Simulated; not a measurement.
Nudged elastic band run: GaH₅SSi

Input file:

```yaml
crystal:
  periodic: [false, false, false]
  atoms:
    - { symbol: Ga, position_ang: [-1.09488, -0.171822, -0.520737] }
    - { symbol: Si, position_ang: [0.60577, 0.739166, 0.932682] }
    - { symbol: S, position_ang: [-0.567552, -1.779705, -1.969088] }
    - { symbol: H, position_ang: [0.750007, -1.839712, -1.624366] }
    - { symbol: H, position_ang: [-2.621214, 0.221081, -0.60111] }
    - { symbol: H, position_ang: [1.959482, 0.147456, 0.632047] }
    - { symbol: H, position_ang: [0.696144, 2.236593, 0.775505] }
    - { symbol: H, position_ang: [0.272141, 0.446944, 2.374868] }
basis:
  gaussian: { orbitals: def2-SVP }
hamiltonian:
  xc: pbe
neb:
  order_check: false
  images: 5
  f_tol: 0.05
  max_iterations: 60
  final_atoms:
    - { symbol: Ga, position_ang: [-1.74968233, -0.83317444, -1.49898702] }
    - { symbol: Si, position_ang: [1.04707736, 0.58622109, 0.96584149] }
    - { symbol: S, position_ang: [-1.092452, -2.4816881, -2.48182457] }
    - { symbol: H, position_ang: [0.38094217, -0.29008542, -0.07098808] }
    - { symbol: H, position_ang: [-2.35011969, 0.41353592, -0.80556404] }
    - { symbol: H, position_ang: [2.53498038, 0.49582804, 0.7951904] }
    - { symbol: H, position_ang: [0.58503048, 2.00164251, 0.76520908] }
    - { symbol: H, position_ang: [0.64412164, 0.1077214, 2.33092374] }
  initial_path:
    images:
      - { positions_ang: [[-1.09488, -0.171822, -0.520737], [0.60577, 0.739166, 0.932682], [-0.567552, -1.779705, -1.969088], [0.750007, -1.839712, -1.624366], [-2.621214, 0.221081, -0.60111], [1.959482, 0.147456, 0.632047], [0.696144, 2.236593, 0.775505], [0.272141, 0.446944, 2.374868]] }
      - { positions_ang: [[-1.18285151, -0.2113873, -0.63086382], [0.66001089, 0.63739326, 0.85158434], [-0.49303872, -1.84674607, -1.89866467], [0.66372493, -1.54384979, -1.2645387], [-2.66101492, 0.34675331, -0.65548852], [2.0479322, 0.22615344, 0.57930074], [0.6134169, 2.11661856, 0.75156575], [0.35171823, 0.27506558, 2.26690588]] }
      - { positions_ang: [[-1.27082302, -0.25095259, -0.74099065], [0.71425178, 0.53562053, 0.77048669], [-0.41852543, -1.91378714, -1.82824134], [0.57744287, -1.24798757, -0.90471139], [-2.70081584, 0.47242562, -0.70986703], [2.1363824, 0.30485088, 0.52655447], [0.5306898, 1.99664412, 0.7276265], [0.43129546, 0.10318716, 2.15894376]] }
      - { positions_ang: [[-1.35879454, -0.29051789, -0.85111747], [0.76849266, 0.43384779, 0.68938903], [-0.34401215, -1.98082822, -1.75781801], [0.4911608, -0.95212536, -0.54488409], [-2.74061676, 0.59809793, -0.76424555], [2.2248326, 0.38354832, 0.47380821], [0.4479627, 1.87666968, 0.70368725], [0.51087269, -0.06869126, 2.05098163]] }
      - { positions_ang: [[-1.48909047, -0.4714034, -1.06707399], [0.86135423, 0.48463889, 0.78153985], [-0.5934921, -2.14778151, -1.99915353], [0.45442126, -0.73144538, -0.38691875], [-2.61045107, 0.53657726, -0.77801838], [2.32821519, 0.42097489, 0.5809356], [0.49365196, 1.91832729, 0.72419453], [0.555289, -0.00988704, 2.14429567]] }
      - { positions_ang: [[-1.6193864, -0.65228892, -1.2830305], [0.9542158, 0.53542999, 0.87369067], [-0.84297205, -2.31473481, -2.24048905], [0.41768171, -0.5107654, -0.22895342], [-2.48028538, 0.47505659, -0.79179121], [2.43159779, 0.45840146, 0.688063], [0.53934122, 1.9599849, 0.7447018], [0.59970532, 0.04891718, 2.23760971]] }
      - { positions_ang: [[-1.74968233, -0.83317444, -1.49898702], [1.04707736, 0.58622109, 0.96584149], [-1.092452, -2.4816881, -2.48182457], [0.38094217, -0.29008542, -0.07098808], [-2.35011969, 0.41353592, -0.80556404], [2.53498038, 0.49582804, 0.7951904], [0.58503048, 2.00164251, 0.76520908], [0.64412164, 0.1077214, 2.33092374]] }
```

Command:

```bash
$ dft run input.yaml --threads 2 --pin off --max-ram 3072MiB --backend cpu --events-out ev --progress --plain --runs-dir out
```

Output, in part (warnings, iteration lines, the closing report on the highest movable image, with atoms numbered from 0):

```
NEB end point (image 0): max|allowed force component| = 1.567e-2 eV/Å (the criterion of neb.relax_end_points is 1.000e-2)
NEB end point (image 6): max|allowed force component| = 2.450e-2 eV/Å (the criterion of neb.relax_end_points is 1.000e-2)
NEB iter   1: max|band force component| = 1.788e0 eV/Å  barrier→ = 2.1144 eV  barrier← = 1.2372 eV  Δτ_max = 0.2000 Å  (178 SCF iters)
NEB iter   2: max|band force component| = 6.953e-1 eV/Å  barrier→ = 1.8731 eV  barrier← = 0.9960 eV  Δτ_max = 0.1212 Å  (141 SCF iters)
NEB iter   3: max|band force component| = 9.679e-1 eV/Å  barrier→ = 1.8241 eV  barrier← = 0.9470 eV  CI = image 3  Δτ_max = 0.1827 Å  (142 SCF iters)
NEB iter   4: max|band force component| = 2.022e-1 eV/Å  barrier→ = 2.0177 eV  barrier← = 1.1406 eV  CI = image 3  Δτ_max = 0.0605 Å  (143 SCF iters)
NEB iter   5: max|band force component| = 8.032e-2 eV/Å  barrier→ = 2.0078 eV  barrier← = 1.1307 eV  CI = image 3  Δτ_max = 0.0204 Å  (140 SCF iters)
NEB iter   6: max|band force component| = 4.072e-2 eV/Å  barrier→ = 2.0060 eV  barrier← = 1.1289 eV  CI = image 3  Δτ_max = 0.0595 Å  (139 SCF iters)
NEB iter   7: max|band force component| = 1.077e-1 eV/Å  barrier→ = 2.0033 eV  barrier← = 1.1262 eV  CI = image 3  Δτ_max = 0.0298 Å  (28 SCF iters)
NEB iter   8: max|band force component| = 1.321e-1 eV/Å  barrier→ = 2.0018 eV  barrier← = 1.1247 eV  CI = image 3  Δτ_max = 0.0595 Å  (139 SCF iters)
NEB iter   9: max|band force component| = 1.478e-1 eV/Å  barrier→ = 1.9987 eV  barrier← = 1.1216 eV  CI = image 3  Δτ_max = 0.1195 Å  (135 SCF iters)
NEB iter  10: max|band force component| = 1.070e-1 eV/Å  barrier→ = 1.9948 eV  barrier← = 1.1177 eV  CI = image 3  Δτ_max = 0.1473 Å  (136 SCF iters)
NEB iter  11: max|band force component| = 2.882e-2 eV/Å  barrier→ = 1.9931 eV  barrier← = 1.1160 eV  CI = image 3  Δτ_max = 0.0428 Å  (134 SCF iters)
NEB iter  12: max|band force component| = 1.124e-1 eV/Å  barrier→ = 1.9925 eV  barrier← = 1.1154 eV  CI = image 3  Δτ_max = 0.0722 Å  (28 SCF iters)
NEB iter  13: max|band force component| = 3.615e-2 eV/Å  barrier→ = 1.9922 eV  barrier← = 1.1151 eV  CI = image 3  Δτ_max = 0.0000 Å  (265 SCF iters)
Total energy: -71141.62068858 eV, -2614.4063387830 hartree
Atom 0 at    -1.332167    -0.458299    -0.837479 Å, force    -0.004337    -0.006864     0.003642 eV/Å
Atom 1 at     0.725789     0.473425     0.689873 Å, force     0.000862     0.004885    -0.003690 eV/Å
Atom 2 at    -0.271222    -1.860010    -2.019215 Å, force    -0.000038     0.005308    -0.002033 eV/Å
Atom 3 at     0.429629    -0.740706    -0.667925 Å, force    -0.002046    -0.005567     0.001243 eV/Å
Atom 4 at    -2.545390     0.365583    -0.291807 Å, force     0.005508     0.000107    -0.002594 eV/Å
Atom 5 at     2.180901     0.086907     0.646944 Å, force    -0.001117     0.000773    -0.000360 eV/Å
Atom 6 at     0.616401     1.950727     0.408437 Å, force     0.002604     0.000429     0.003126 eV/Å
Atom 7 at     0.195956     0.182374     2.070973 Å, force    -0.001436     0.000928     0.000666 eV/Å
Dipole moment:    -0.210490     0.350842     0.309653 e Å
```

The run converged. The band force fell under the threshold earlier too, but the program's further tests of the path sent the band on. A vibrational analysis at the climbing image gives one clearly imaginary mode, 1087i cm⁻¹: a first-order saddle point. The orbitals stay closed-shell, which can raise the energy where a bond breaks towards radicals; this wasn't checked here.

Final band (atoms are numbered from 1 in the order of the input):

```
image  path coordinate (Å)  energy (eV)  Ga1–Si2 (Å)  S3–H4 (Å)  Si2–H4 (Å)
    0                 0.00         0.00         2.42       1.36        3.63
    1                 0.66         0.11         2.41       1.36        2.99
    2                 1.33         0.80         2.47       1.41        2.39
    3                 1.99         1.99         2.73       1.89        1.85
    4                 2.77         1.08         3.25       2.66        1.53
    5                 3.56         0.88         3.71       3.35        1.52
    6                 4.35         0.88         3.99       3.58        1.51
```

Time of the run: 88 s on 2 threads of Arm Neoverse V1 (shared host), peak memory 0.14 GiB.
